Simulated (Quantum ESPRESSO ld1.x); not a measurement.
All-electron atom: the nobelium ion No4+ in [Xe] 4f14 5d10 5f12 6p6 6f2 (not the ground configuration). Method: Dirac Kohn-Sham, Engel-Vosko exchange with Perdew-Wang LDA correlation, spin-unpolarised, spherical densities, point nucleus; open shells are shared between the two j in proportion to 2j + 1; computed with ld1.x of Quantum ESPRESSO 7.5.

Normalised radial functions P(r) = r R(r) (large component), r in bohr:

```
   r/bohr * 5d5/2, o 6s1/2 (the largest magnitude, 1.37, reaches the edge; | marks zero, & curves that meet)
 0.001275                             * o
 0.001496                             * o
 0.001756                             *  o
  0.00206                             *  o
 0.002398                             *  o
 0.002814                             *  o
 0.003303                             *  o
 0.003876                             *  o
 0.004548                             *  o
 0.005338                             *  o
 0.006214                             *  o
 0.007292                             * o
 0.008557                             * o
  0.01004                             *o
  0.01178                             &
  0.01383                            o|*
  0.01623                           o |*
  0.01889                          o  |*
  0.02217                         o   | *
  0.02602                         o   |  *
  0.03053                        o    |   *
  0.03583                         o   |    *
  0.04205                          o  |      *
  0.04895                            o|       *
  0.05744                             |o        *
  0.06741                             |   o      *
  0.07911                             |     o    *
  0.09283                             |     o   *
   0.1089                             |    o *
   0.1268                             | o*
   0.1488                          *o |
   0.1746                    * o      |
    0.205               *    o        |
   0.2405             *       o       |
   0.2822                *         o  |
   0.3286                      *      |   o
   0.3856                             |  *      o
   0.4525                             |            o*
    0.531                             |         o            *
   0.6231                             |o                         *
   0.7313                    o        |                          *
   0.8582           o                 |                     *
    0.999       o                     |                *
    1.172       o                     |          *
    1.376           o                 |     *
    1.615                o            |  *
    1.895                     o       |*
    2.223                         o   *
    2.588                           o *
    3.037                            o*
    3.565                             &
    4.183                             &
    4.909                             &
    5.761                             &
    6.706                             &
     7.87                             &
    9.235                             &
    10.84                             &
```

5d5/2: eigenvalue -207.80 eV, 2 radial nodes at r = 0.138, 0.368 bohr, <r> = 0.724 bohr, 90 % of the charge inside 1.05 bohr. 6s1/2 (empty): eigenvalue -126.10 eV, 5 radial nodes at r = 0.0125, 0.0532, 0.138, 0.300, 0.636 bohr, <r> = 1.16 bohr, 90 % of the charge inside 1.63 bohr.

Cost: the run behind this took 1.2 s of wall time on one thread of Intel Xeon at 2.6 GHz. The host was shared with other jobs, which can slow a run.
